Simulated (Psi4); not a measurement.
HF$_{2}$ (SMILES F.[F-]), charge -1, singlet, geometry from GFN2-xTB (a gas-phase anion, which may not be bound at this level); M06-2X/6-311G** in Psi4.

Psi4 was given this input:
```
memory 2 GB

molecule mol {
-1 1
F    -0.000000   -0.000000   -1.140698
H     0.000000    0.000000    0.000000
F     0.000000    0.000000    1.140698
}

set {
  basis 6-311g**
  reference rks
}

energy('m06-2x')
print_variables()
```

Question: What does Psi4 print? Leave out banner, timings and long lists.

Answer: 
```
   => Loading Basis Set <=

    Name: 6-311G**
    Role: ORBITAL
    Keyword: BASIS

         ---------------------------------------------------------
                                   SCF
               by Justin Turney, Rob Parrish, Andy Simmonett
                          and Daniel G. A. Smith
                              RKS Reference
         ---------------------------------------------------------

  ==> Geometry <==

    Molecular point group: d2h
    Full point group: D_inf_h

    Geometry (in Angstrom), charge = -1, multiplicity = 1:

       Center              X                  Y                   Z               Mass
    ------------   -----------------  -----------------  -----------------  -----------------
         F            0.000000000000     0.000000000000    -1.140698000000    18.998403162730
         H            0.000000000000     0.000000000000     0.000000000000     1.007825032230
         F            0.000000000000     0.000000000000     1.140698000000    18.998403162730

  Running in d2h symmetry.

  Rotational constants: A = ************  B =      0.34096  C =      0.34096 [cm^-1]
  Rotational constants: A = ************  B =  10221.83212  C =  10221.83212 [MHz]
  Nuclear repulsion =   27.138529938857609

  Charge       = -1
  Multiplicity = 1
  Electrons    = 20
  Nalpha       = 10
  Nbeta        = 10

  ==> Algorithm <==

  SCF Algorithm Type is DF.
  DIIS enabled.
  MOM disabled.
  Fractional occupation disabled.
  Guess Type is SAD.
  Energy threshold   = 1.00e-06
  Density threshold  = 1.00e-06
  Integral threshold = 1.00e-12

  ==> Primary Basis <==

  Basis Set: 6-311G**
    Blend: 6-311G**
    Number of shells: 20
    Number of basis functions: 42
    Number of Cartesian functions: 44
    Spherical Harmonics?: true
    Max angular momentum: 2

  ==> DFT Potential <==

   => LibXC <=

    Version 7.1.2
    S. Lehtola, C. Steigemann, M. J. T. Oliveira, and M. A. L. Marques,  SoftwareX 7, 1–5 (2018) (10.1016/j.softx.2017.11.002)

   => Composite Functional: M06-2X <=

    Hybrid M06-2X Meta-GGA XC Functional  (10.1007/s00214-007-0310-x)
    Y. Zhao and D. G. Truhlar,  Theor. Chem. Acc., 120, 215, 2008

    Deriv               =              1
    GGA                 =           TRUE
    Meta                =           TRUE

    Exchange Hybrid     =           TRUE
    MP2 Hybrid          =          FALSE

   => Exchange Functionals <=

    1.0000   XC_HYB_MGGA_X_M06_2X

   => Exact (HF) Exchange <=

[...]
   @DF-RKS iter   4:  -200.31906664465521   -7.33365e-06   2.70175e-05 DIIS
   @DF-RKS iter   5:  -200.31906680493199   -1.60277e-07   2.90271e-06 DIIS
   @DF-RKS iter   6:  -200.31906680641683   -1.48484e-09   3.23903e-07 DIIS
  Energy and wave function converged.

  ==> Post-Iterations <==

   Electrons on quadrature grid:
      Ntotal   =   19.9999998843 ; deviation = -1.157e-07

    Orbital Energies [Eh]
    ---------------------

    Doubly Occupied:

[...]
       3B1u   -0.120902

    Virtual:

[...]
    Final Occupation by Irrep:
             Ag   B1g   B2g   B3g    Au   B1u   B2u   B3u
    DOCC [     3,    0,    1,    1,    0,    3,    1,    1 ]
    NA   [     3,    0,    1,    1,    0,    3,    1,    1 ]
    NB   [     3,    0,    1,    1,    0,    3,    1,    1 ]

  @DF-RKS Final Energy:  -200.31906680641683

   => Energetics <=

    Nuclear Repulsion Energy =             27.1385299388576087
    One-Electron Energy =                -341.2896216460407004
    Two-Electron Energy =                 124.2047176300562086
    DFT Exchange-Correlation Energy =     -10.3726927292899695
    Empirical Dispersion Energy =           0.0000000000000000
    VV10 Nonlocal Energy =                  0.0000000000000000
    Total Energy =                       -200.3190668064168278

Computation Completed

Properties will be evaluated at   0.000000,   0.000000,   0.000000 [a0]

Properties computed using the SCF density matrix

 Multipole Moments:

 ------------------------------------------------------------------------------------
     Multipole            Electronic (a.u.)      Nuclear  (a.u.)        Total (a.u.)
 ------------------------------------------------------------------------------------

 L = 1.  Multiply by 2.5417464519 to convert [e a0] to [Debye]
 Dipole X            :          0.0000000            0.0000000            0.0000000
 Dipole Y            :          0.0000000            0.0000000            0.0000000
 Dipole Z            :          0.0000000            0.0000000            0.0000000
 Magnitude           :                                                    0.0000000

 ------------------------------------------------------------------------------------

  Variable Map:
  ----------------------------------------------------------------------------
[...]
  Array Variable Map:
  ----------------------------------------------------------------------------
[...]
[...]
```
